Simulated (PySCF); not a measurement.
## Excitation energies in several basis sets

Compound: C2H4BNO2.
Structure used (PBE0-D3(BJ)/def2-SVP), in Å, numbered top down from 1:
```
atom  x, y, z in Å
C1     1.6563   -0.3961    0.0180
O2     0.6277    0.5684    0.0239
B3    -0.6711    0.2434    0.0304
O4    -1.1002   -1.0411    0.0337
C5    -1.7080    1.4147    0.0360
N6    -2.5207    2.2404    0.0402
H7     2.3547   -0.1709    0.8371
H8     2.2047   -0.3327   -0.9339
H9     1.2649   -1.4163    0.1419
H10   -2.0574   -1.1334    0.0448
```

TDDFT with PBE0 (PySCF), vertical singlets, core orbitals frozen in the response, spherical d and f functions. The structure is a single PBE0-D3(BJ)/def2-SVP conformer in the gas phase; no vibrational or solvent corrections.

```json
{"basis": "6-31G*", "functions": "92", "diffuse": "no", "S1 (eV)": "6.73", "S2 (eV)": "7.30", "S3 (eV)": "7.41", "S4 (eV)": "7.59", "S5 (eV)": "7.78", "LUMO (eV)": "-0.66", "α (au)": "40.1"}
{"basis": "def2-SVP", "functions": "104", "diffuse": "no", "S1 (eV)": "6.75", "S2 (eV)": "7.30", "S3 (eV)": "7.37", "S4 (eV)": "7.59", "S5 (eV)": "7.74", "LUMO (eV)": "-0.82", "α (au)": "40.4"}
{"basis": "6-31+G*", "functions": "116", "diffuse": "yes", "S1 (eV)": "6.70", "S2 (eV)": "7.20", "S3 (eV)": "7.34", "S4 (eV)": "7.50", "S5 (eV)": "7.73", "LUMO (eV)": "-1.06", "α (au)": "45.9"}
{"basis": "def2-SVPD", "functions": "158", "diffuse": "yes", "S1 (eV)": "6.68", "S2 (eV)": "7.20", "S3 (eV)": "7.32", "S4 (eV)": "7.50", "S5 (eV)": "7.67", "LUMO (eV)": "-1.12", "α (au)": "49.7"}
{"basis": "aug-cc-pVDZ", "functions": "174", "diffuse": "yes", "S1 (eV)": "6.66", "S2 (eV)": "7.16", "S3 (eV)": "7.33", "S4 (eV)": "7.46", "S5 (eV)": "7.70", "LUMO (eV)": "-1.09", "α (au)": "50.7"}
{"basis": "def2-TZVP", "functions": "210", "diffuse": "no", "S1 (eV)": "6.66", "S2 (eV)": "7.18", "S3 (eV)": "7.33", "S4 (eV)": "7.48", "S5 (eV)": "7.69", "LUMO (eV)": "-1.04", "α (au)": "47.4"}
{"basis": "def2-TZVPD", "functions": "264", "diffuse": "yes", "S1 (eV)": "6.65", "S2 (eV)": "7.16", "S3 (eV)": "7.32", "S4 (eV)": "7.46", "S5 (eV)": "7.68", "LUMO (eV)": "-1.09", "α (au)": "50.7"}
```

Problem. Compare the sets with the largest diffuse one.

Solution. States are compared by their number. Against the largest diffuse basis here (def2-TZVPD, itself not a converged limit), sets without diffuse functions differ by up to 0.11 eV in S1 and 0.10 eV in S5; the smaller diffuse sets differ by up to 0.05 and 0.05 eV. S1 is led by HOMO-2→LUMO (71%) in def2-SVP and by HOMO-1→LUMO (96%) in def2-TZVPD. State by state, the largest deviation of a set without diffuse functions is S1 0.11, S2 0.14, S3 0.09, S4 0.13, S5 0.10 eV. The same number needn't mean the same state in each row. Against def2-TZVPD the polarisability deviates by -21% in 6-31G*, -20% in def2-SVP, -9% in 6-31+G*, -2% in def2-SVPD, 0% in aug-cc-pVDZ, -7% in def2-TZVP. A single + in a Pople set puts diffuse functions on heavy atoms only.

Wall-clock times with 10 atoms in the input: TDDFT PBE0/6-31G*, 5.4 s; TDDFT PBE0/def2-SVP, 6.1 s; TDDFT PBE0/6-31+G*, 9.7 s; TDDFT PBE0/aug-cc-pVDZ, 17 s; TDDFT PBE0/def2-TZVP, 21 s; TDDFT PBE0/def2-TZVPD, 32 s; TDDFT PBE0/def2-SVPD, 56 s. They ran on one thread of Arm Neoverse V1 or Arm Neoverse V2. This isn't a like-for-like benchmark. The hosts were shared with other jobs.
